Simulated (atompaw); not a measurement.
**Scattering properties, PAW (atompaw) potential for Ta**

- Element: tantalum
- Generator: atompaw 4.2.0.5
- Type: PAW
- Functional: LDA (PW92)
- Relativity: scalar-relativistic
- Frozen core: [Kr] 4d10 4f14
- Valence charge: 13
- Reference configuration: 5s2 5p6 5d3 6s1.75 6p0 (charge +0.25)
- Partial waves: 5s (bound): rc 1.30 bohr; 6s (bound): rc 2.95 bohr; 5p (bound): rc 2.35 bohr; 6p (bound, empty): rc 2.30 bohr; 5d (bound): rc 2.95 bohr; 5d channel at 1.95 Ry: rc 2.95 bohr; 5f channel at 0.1 Ry: rc 2.95 bohr; 5f channel at 1.5 Ry: rc 2.95 bohr
- Local potential: bessel scheme, radius 2.80 bohr
- Core correction: smooth core density matched at 2.45 bohr
- Augmentation charge: besselshape compensation charge, radius 2.45 bohr; PAW radius 2.95 bohr; waves and projectors: custom rrkj vanderbiltortho

The phase is arctan(r·u′/u) with u = r·R(r), unwrapped; energies in Ry, scanned from -8 to 5 Ry. A pole is an energy at which the radial function vanishes at the test radius. The pseudo phase is shifted by a multiple of π to meet the all-electron one at the reference energy, and phase errors are pseudo minus all-electron; the curves can meet again beyond the range given. Levels narrower than the energy grid can be missing from the lists of poles.

Q: For each channel, where are the poles, and over which energies does the pseudopotential scatter like the atom?

A:

```tsv
channel	radius (bohr)	reference energy (Ry)	poles, all-electron	poles, pseudo	unbroken range about the reference energy with phases within 0.05 rad	phase error 1 Ry above the reference energy (rad)
s	2.96	-0.52	-5.50, 1.15	-5.50, 1.02	below 2.0	-0.013
p	2.96	-0.20	-2.99, 2.50	-2.99, 2.55	below 4.7	+0.003
d	2.96	-0.40	0.03, 4.88	0.03	the whole range	+0.006
f	2.96	0.10	-1.94, 2.96	2.96	-1.9 to 4.8	-0.000
```

Phases in the s channel:

```json
{"E (Ry)": "-8.00", "all-electron": "1.442", "pseudo": "1.441"}
{"E (Ry)": "-7.76", "all-electron": "1.440", "pseudo": "1.439"}
{"E (Ry)": "-7.52", "all-electron": "1.438", "pseudo": "1.436"}
{"E (Ry)": "-7.28", "all-electron": "1.435", "pseudo": "1.433"}
{"E (Ry)": "-7.04", "all-electron": "1.432", "pseudo": "1.431"}
{"E (Ry)": "-6.80", "all-electron": "1.429", "pseudo": "1.427"}
{"E (Ry)": "-6.56", "all-electron": "1.425", "pseudo": "1.424"}
{"E (Ry)": "-6.32", "all-electron": "1.422", "pseudo": "1.420"}
{"E (Ry)": "-6.08", "all-electron": "1.417", "pseudo": "1.415"}
{"E (Ry)": "-5.84", "all-electron": "1.411", "pseudo": "1.409"}
{"E (Ry)": "-5.60", "all-electron": "1.389", "pseudo": "1.387"}
{"E (Ry)": "-5.36", "all-electron": "-1.719", "pseudo": "-1.721"}
{"E (Ry)": "-5.12", "all-electron": "-1.732", "pseudo": "-1.734"}
{"E (Ry)": "-4.88", "all-electron": "-1.739", "pseudo": "-1.742"}
{"E (Ry)": "-4.64", "all-electron": "-1.746", "pseudo": "-1.748"}
{"E (Ry)": "-4.40", "all-electron": "-1.753", "pseudo": "-1.755"}
{"E (Ry)": "-4.16", "all-electron": "-1.760", "pseudo": "-1.763"}
{"E (Ry)": "-3.92", "all-electron": "-1.768", "pseudo": "-1.771"}
{"E (Ry)": "-3.68", "all-electron": "-1.777", "pseudo": "-1.780"}
{"E (Ry)": "-3.44", "all-electron": "-1.788", "pseudo": "-1.791"}
{"E (Ry)": "-3.20", "all-electron": "-1.800", "pseudo": "-1.803"}
{"E (Ry)": "-2.96", "all-electron": "-1.813", "pseudo": "-1.817"}
{"E (Ry)": "-2.72", "all-electron": "-1.830", "pseudo": "-1.834"}
{"E (Ry)": "-2.48", "all-electron": "-1.851", "pseudo": "-1.855"}
{"E (Ry)": "-2.24", "all-electron": "-1.877", "pseudo": "-1.881"}
{"E (Ry)": "-2.00", "all-electron": "-1.910", "pseudo": "-1.915"}
{"E (Ry)": "-1.76", "all-electron": "-1.956", "pseudo": "-1.961"}
{"E (Ry)": "-1.52", "all-electron": "-2.022", "pseudo": "-2.028"}
{"E (Ry)": "-1.28", "all-electron": "-2.125", "pseudo": "-2.132"}
{"E (Ry)": "-1.04", "all-electron": "-2.309", "pseudo": "-2.316"}
{"E (Ry)": "-0.80", "all-electron": "-2.680", "pseudo": "-2.684"}
{"E (Ry)": "-0.56", "all-electron": "-3.362", "pseudo": "-3.362"}
{"E (Ry)": "-0.32", "all-electron": "-3.984", "pseudo": "-3.987"}
{"E (Ry)": "-0.08", "all-electron": "-4.302", "pseudo": "-4.308"}
{"E (Ry)": "0.16", "all-electron": "-4.464", "pseudo": "-4.473"}
{"E (Ry)": "0.40", "all-electron": "-4.560", "pseudo": "-4.572"}
{"E (Ry)": "0.64", "all-electron": "-4.624", "pseudo": "-4.639"}
{"E (Ry)": "0.88", "all-electron": "-4.671", "pseudo": "-4.689"}
{"E (Ry)": "1.12", "all-electron": "-4.708", "pseudo": "-4.729"}
{"E (Ry)": "1.36", "all-electron": "-4.739", "pseudo": "-4.765"}
{"E (Ry)": "1.60", "all-electron": "-4.767", "pseudo": "-4.799"}
{"E (Ry)": "1.84", "all-electron": "-4.793", "pseudo": "-4.834"}
{"E (Ry)": "2.08", "all-electron": "-4.819", "pseudo": "-4.872"}
{"E (Ry)": "2.32", "all-electron": "-4.846", "pseudo": "-4.917"}
{"E (Ry)": "2.56", "all-electron": "-4.877", "pseudo": "-4.974"}
{"E (Ry)": "2.80", "all-electron": "-4.912", "pseudo": "-5.054"}
{"E (Ry)": "3.04", "all-electron": "-4.956", "pseudo": "-5.181"}
{"E (Ry)": "3.28", "all-electron": "-5.015", "pseudo": "-5.410"}
{"E (Ry)": "3.52", "all-electron": "-5.098", "pseudo": "-5.877"}
{"E (Ry)": "3.76", "all-electron": "-5.231", "pseudo": "-6.608"}
{"E (Ry)": "4.00", "all-electron": "-5.470", "pseudo": "-7.128"}
{"E (Ry)": "4.24", "all-electron": "-5.934", "pseudo": "-7.383"}
{"E (Ry)": "4.48", "all-electron": "-6.617", "pseudo": "-7.518"}
{"E (Ry)": "4.72", "all-electron": "-7.110", "pseudo": "-7.600"}
{"E (Ry)": "4.96", "all-electron": "-7.363", "pseudo": "-7.655"}
```

Run time: the atompaw run behind this took 11 s (wall time) on one thread (processor not recorded).
